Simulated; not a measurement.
Reactions of `BCC=C(C)F`.

Program: an electronic-structure code. Geometries: PBE0-D4/def2-TZVP. ΔE: electronic, gas phase. CBS: MP2 limit from def2 TZ/QZ plus the TZ coupled-cluster correction, frozen cores. This one scheme is used for every species. Double bonds are as drawn, so ΔE can hold a change between cis and trans. Functionals use def2-TZVPP. B3LYP here is the variant with VWN-RPA as its local correlation; programs differ in this. One conformer a species, not always the lowest.

| reaction | CCSD/CBS(def2) (kJ/mol) | B3LYP-D4 (kJ/mol) | ωB97X-V (kJ/mol) | HF/CBS(def2) (kJ/mol) |
| --- | --- | --- | --- | --- |
| `BC/C=C(/C)F` + `NC[SiH3]` → `B[SiH2]CN` + `C/C=C(/C)F` | 25 | 29 | 30 | 7 |
| `BC/C=C(/C)F` + H₂ → `C=C(C)F` + `BC` | -62 | -56 | -53 | -102 |
| `BC/C=C(/C)F` → `C=CB(F)CC` | -254 | -243 | -236 | -273 |
| `BC/C=C(/C)F` + `NB(O)Cl` → `BOB(N)Cl` + `C/C=C(/C)F` | -120 | -121 | -113 | -151 |
| `BC/C=C(/C)F` + H₂ → `C/C=C(/C)F` + BH₃ | -18 | -10 | -10 | -61 |
| `BC/C=C(/C)F` + `CSC=N` → `BN=CSC` + `C/C=C(/C)F` | -113 | -127 | -109 | -126 |
| `BC/C=C(/C)F` → `CC(C)=CBF` | -240 | -235 | -225 | -259 |
| `BC/C=C(/C)F` + H–F → `C/C(F)=C/CF` + BH₃ | 95 | 87 | 87 | 43 |

Problem. Give the CCSD(T)/CBS values in the same order. (An estimate is asked.)

Solution. The calculation gave: 31, -51, -247, -114, -7, -110, -235, 103 kJ/mol.

Largest T1 diagnostic: 0.015, for `BN=CSC`.

Wall-clock times of runs on species here (2 to 14 atoms): PBE0-D4/def2-TZVPP single point (16 runs), 0.05 to 4.1 s each; PBE0-D4/def2-TZVP vibrational analysis (12 runs), 0.15 s to 3.7 min each. They ran on 2 to 4 threads of various Arm Neoverse and Intel Xeon processors (where recorded). Some hosts were shared, and the program was a development build.
